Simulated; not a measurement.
Compare A (`C[SiH](I)C=N`) with its isomer B (`N=C([SiH3])CI`).

Program: an electronic-structure code. Geometries: PBE0-D4/def2-TZVP. ΔE: electronic, gas phase. CCSD(T)/CBS adds triple-zeta CCSD(T) − MP2 to the extrapolated MP2 energy (def2 sets, frozen cores). Functionals use def2-TZVPP. def2 core potentials past Kr. For I outer-core shells are correlated without core-valence functions, which leaves a few kJ/mol of doubt a bond. Each species was taken in one conformer, which may not be the lowest.

A:

Z-matrix (Å, degrees):
```
C
Si 1 1.852
H 1 1.091 2 110.9
H 1 1.091 2 110.1 3 -120.9
H 1 1.093 2 109.3 3 120.4
I 2 2.455 1 111.1 3 61.0
C 2 1.886 1 111.4 3 178.7
H 2 1.486 1 113.0 3 -57.7
N 7 1.269 2 117.9 1 4.4
H 7 1.100 2 119.3 1 -175.1
H 9 1.023 7 111.8 2 -179.8
```

B:

```xyz
11

N    -0.816   -1.235    1.005
C    -0.312   -0.372    0.222
Si    0.412    1.183    1.052
C    -0.264   -0.528   -1.264
I     1.784   -0.623   -1.911
H    -1.160   -2.057    0.498
H     0.504    2.280    0.052
H     1.765    0.887    1.582
H    -0.495    1.576    2.155
H    -0.742   -1.446   -1.606
H    -0.675    0.336   -1.785
```

Problem. Which isomer does CCSD(T)/CBS put lower? Give the gap. (Estimate.)

Solution. Computed: A, by 39.3 kcal/mol.

Problem. Give E(B) − E(A) in kcal/mol with r2SCAN-D4, B2PLYP, PBE0-D4, PBE-D4, CCSD(T)/def2-TZVPP, ωB97M-V, MP2/def2-TZVPP. (Estimate.)

Solution. Computed: r2SCAN-D4 40.4, B2PLYP 39.3, PBE0-D4 40.4, PBE-D4 38.4, CCSD(T)/def2-TZVPP 38.0, ωB97M-V 40.7, MP2/def2-TZVPP 39.3. None reverses the order clearly.

Largest T1 diagnostic: 0.011.

In def2-TZVPP, CCSD(T) changes the Hartree–Fock value by −4.2 kcal/mol (the triples alone add −1.0 kcal/mol) and MP2 changes it by −2.9 kcal/mol. From PBE to PBE0 (25 % exact exchange), in def2-TZVPP and without D4, E(B) − E(A) moves by +1.9 kcal/mol.

Wall times of runs on species here (11 atoms): PBE-D4/def2-TZVPP single point (2 runs), 2.5 to 3.6 s each; PBE0-D4/def2-TZVPP single point (2 runs), 3.2 to 4.6 s each; B97M-V/def2-TZVPP single point, 7.5 s; wB97M-V/def2-TZVPP single point (2 runs), 11 to 18 s each; PBE0-D4/def2-TZVP vibrational analysis, 2.9 min; CCSD(T)/def2-TZVPP single point (2 runs), 3.1 to 6.9 min each. They ran on 4 threads of Arm Neoverse V1 or Intel Xeon at 2.8 GHz. The hosts were shared, and the program was a development build.
